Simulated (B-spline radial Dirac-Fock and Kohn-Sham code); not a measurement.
X-ray emission lines of Fm³⁹⁺

System: Fm³⁹⁺, [Kr] 4d10 4f14 5s1.

Method: ΔSCF Dirac-Fock with Breit, self-energy and vacuum polarisation, finite nucleus, configuration average. Computed with an atomic code on a B-spline grid. A line energy is the difference of two single-hole energies; the list is a selection of electric-dipole transitions between resolved j subshells. The model has no electron correlation.

```csv
line,energy (eV),wavelength (Å)
K-N3,140671.5,0.088137
K-N2,140283.7,0.088381
K-M3,136573.5,0.090782
K-M2,135195.6,0.091707
K-L3,121079.4,0.10240
K-L2,115298.4,0.10753
L2-O1,26437.6,0.46897
L1-N3,26311.1,0.47122
L1-N2,25923.2,0.47827
L2-N4,25682.7,0.48275
L1-M3,22213.0,0.55816
L2-M4,21927.1,0.56544
```
